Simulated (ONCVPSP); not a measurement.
**thulium (Tm) ONCV: all-electron and pseudo phase curves**

```
Element                 : thulium
Generator               : ONCVPSP 4.0.1
Type                    : optimised norm-conserving Vanderbilt (ONCV)
Functional              : LDA (Perdew-Wang 92)
Relativity              : fully relativistic
Frozen core             : [Kr] 4d10
Valence charge          : 23
Reference configuration : 4f13 5s2 5p6 6s1.5 6p0.5
Partial waves           : 5s+6s: rc 1.90 bohr, ncon 4, nbas 7, qcut 6.3 1/bohr, 2 projectors; 5p+6p: rc 2.55 bohr, ncon 3, nbas 7, qcut 4.7 1/bohr, 2 projectors; d scattering state at 0.16 Ha: rc 2.05 bohr, ncon 3, nbas 7, qcut 4.4 1/bohr, 2 projectors, debl 3.6 Ha; 4f: rc 1.10 bohr, ncon 5, nbas 10, qcut 18.1 1/bohr, 3 projectors, debl 3.5 Ha
Local potential         : polynomial inside 0.95 bohr (lpopt 4, dvloc0 1 Ha)
Core correction         : none
```

Open shells are filled in proportion to 2j + 1.

In the d channel the program set the typed energies aside and used 0.050, 3.650 Ha (j = l + 1/2; the other j can differ).

The phase is arctan(r·R′/R) of the radial function R(r), unwrapped; energies in Ha, scanned from -3 to 5 Ha. A pole is an energy at which the radial function vanishes at the test radius. The pseudo phase is shifted by a multiple of π to meet the all-electron one at the reference energy, and phase errors are pseudo minus all-electron; the curves can meet again beyond the range given. Levels narrower than the energy grid can be missing from the lists of poles.

```csv
channel,radius (bohr),reference energy (Ha),"poles, all-electron","poles, pseudo",unbroken range about the reference energy with phases within 0.05 rad,phase error 1 Ha above the reference energy (rad)
s,1.93,-0.17,-1.60,"-1.60, 1.81",below 1.5,-0.004
p3/2,2.58,-0.05,"-0.82, 2.72","-0.82, 2.65",below 3.6,-0.002
p1/2,2.58,-0.06,"-1.08, 2.42","-1.08, 2.48",below 3.8,+0.002
d5/2,2.08,0.05,1.30,1.30,the whole range,+0.000
d3/2,2.08,0.05,1.23,1.23,the whole range,+0.000
f7/2,1.12,-0.13,0.90,0.90,the whole range,-0.000
f5/2,1.12,-0.18,0.82,0.82,the whole range,-0.000
```

Note: ghosts flagged at negative energy: p1/2 at -905.7 eV; GHOST(+) flagged for s at 50.6 eV, d3/2 at 545.4 eV. A true bound ghost makes a file unfit for plane-wave use.

Phases in the f5/2 channel:

```json
{"E (Ha)": "-2.98", "all-electron": "1.016", "pseudo": "1.016"}
{"E (Ha)": "-2.76", "all-electron": "0.977", "pseudo": "0.977"}
{"E (Ha)": "-2.54", "all-electron": "0.929", "pseudo": "0.929"}
{"E (Ha)": "-2.32", "all-electron": "0.871", "pseudo": "0.871"}
{"E (Ha)": "-2.10", "all-electron": "0.795", "pseudo": "0.795"}
{"E (Ha)": "-1.88", "all-electron": "0.697", "pseudo": "0.697"}
{"E (Ha)": "-1.66", "all-electron": "0.563", "pseudo": "0.564"}
{"E (Ha)": "-1.44", "all-electron": "0.380", "pseudo": "0.380"}
{"E (Ha)": "-1.22", "all-electron": "0.131", "pseudo": "0.131"}
{"E (Ha)": "-1.00", "all-electron": "-0.182", "pseudo": "-0.182"}
{"E (Ha)": "-0.78", "all-electron": "-0.517", "pseudo": "-0.517"}
{"E (Ha)": "-0.56", "all-electron": "-0.811", "pseudo": "-0.811"}
{"E (Ha)": "-0.34", "all-electron": "-1.037", "pseudo": "-1.037"}
{"E (Ha)": "-0.12", "all-electron": "-1.204", "pseudo": "-1.204"}
{"E (Ha)": "0.10", "all-electron": "-1.327", "pseudo": "-1.327"}
{"E (Ha)": "0.32", "all-electron": "-1.420", "pseudo": "-1.420"}
{"E (Ha)": "0.54", "all-electron": "-1.495", "pseudo": "-1.495"}
{"E (Ha)": "0.76", "all-electron": "-1.556", "pseudo": "-1.556"}
{"E (Ha)": "0.98", "all-electron": "-1.608", "pseudo": "-1.608"}
{"E (Ha)": "1.20", "all-electron": "-1.653", "pseudo": "-1.653"}
{"E (Ha)": "1.42", "all-electron": "-1.694", "pseudo": "-1.694"}
{"E (Ha)": "1.64", "all-electron": "-1.733", "pseudo": "-1.733"}
{"E (Ha)": "1.86", "all-electron": "-1.769", "pseudo": "-1.769"}
{"E (Ha)": "2.08", "all-electron": "-1.805", "pseudo": "-1.805"}
{"E (Ha)": "2.30", "all-electron": "-1.841", "pseudo": "-1.841"}
{"E (Ha)": "2.52", "all-electron": "-1.878", "pseudo": "-1.878"}
{"E (Ha)": "2.74", "all-electron": "-1.917", "pseudo": "-1.917"}
{"E (Ha)": "2.96", "all-electron": "-1.958", "pseudo": "-1.958"}
{"E (Ha)": "3.18", "all-electron": "-2.003", "pseudo": "-2.003"}
{"E (Ha)": "3.40", "all-electron": "-2.052", "pseudo": "-2.052"}
{"E (Ha)": "3.62", "all-electron": "-2.107", "pseudo": "-2.107"}
{"E (Ha)": "3.84", "all-electron": "-2.170", "pseudo": "-2.170"}
{"E (Ha)": "4.06", "all-electron": "-2.243", "pseudo": "-2.243"}
{"E (Ha)": "4.28", "all-electron": "-2.328", "pseudo": "-2.328"}
{"E (Ha)": "4.50", "all-electron": "-2.427", "pseudo": "-2.427"}
{"E (Ha)": "4.72", "all-electron": "-2.544", "pseudo": "-2.544"}
{"E (Ha)": "4.94", "all-electron": "-2.680", "pseudo": "-2.680"}
```

Run time: the ONCVPSP run behind this took 14 s on one thread (processor not recorded).
